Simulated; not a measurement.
Reactions of C₅H₉B (`C#CCBCC`).

Calculated with an electronic-structure code (gas phase, PBE0-D4/def2-TZVP geometries, no zero-point term in ΔE). CBS: MP2 limit from def2 TZ/QZ plus the TZ coupled-cluster correction, frozen cores. This one scheme is used for every species, atoms too. No spin–orbit coupling; open shells (•) take unrestricted orbitals. Spin–orbit coupling would lower the free atoms: a little for B, C. def2 core potentials past Kr. Bonds to I are less sure, by a few kJ/mol each and by 10 to 20 or more in all where they break to atoms, as the def2 sets lack core-valence functions. Each species was taken in one conformer, which may not be the lowest. Close contacts that the SMILES don't draw, and that count in the energies: I···B 2.50 Å in `BCI`.

```csv
reaction,HF/CBS(def2) (eV),CCSD/CBS(def2) (eV),MP2/CBS(def2) (eV)
`C#CCBCC` + `F[SiH2][AlH2]` → `CC[SiH](F)[AlH2]` + `BCC#C`,0.02,0.09,0.12
`C#CCBCC` + `BCI` → `BCBCC#C` + `CCI`,0.60,0.14,-0.02
`C#CCBCC` + `BN[SiH2]Cl` → `BN(CC)[SiH2]Cl` + `BCC#C`,0.66,0.72,0.76
`C#CCBCC` + H₂ → `BCC#C` + `CC`,-0.54,-0.21,-0.06
`C#CCBCC` + CH₄ → `CCBCC` + `C#C`,0.30,0.36,0.46
`C#CCBCC` + CH₃SH → `C#CSC` + `CBCC`,0.09,0.09,0.05
`C#CCBCC` + H₂ → `CBCC` + `C#C`,-0.66,-0.48,-0.32
`C#CCBCC` + H₂S → `CCBS` + `C#CC`,-0.99,-0.94,-0.94
`C#CCBCC` → B• + 5 C• + 9 H•,48.53,62.88,64.82
`C#CCBCC` + `BC` → `BCBCC#C` + `CC`,0.58,-0.04,-0.26
```

Give the CCSD(T)/CBS values in the same order. (Best estimate.)

The calculation gave: 0.10, 0.03, 0.72, -0.14, 0.39, 0.07, -0.42, -0.94, 63.75, -0.19 eV.

Largest T1 diagnostic: 0.016, for `BCBCC#C`.

Wall-clock times of runs on species here (2 to 16 atoms): PBE0-D4/def2-TZVP relaxation (21 runs), 0.15 s to 7 min each on 2 to 4 threads, plus one NVIDIA H100 GPU for one of the runs; PBE0-D4/def2-TZVP vibrational analysis (18 runs), 0.15 s to 6.5 min each on 2 to 4 threads. They ran on various AMD EPYC, Arm Neoverse and Intel Xeon processors (where recorded). Some hosts and some GPUs were shared, so the times are rough. The program was a development build.
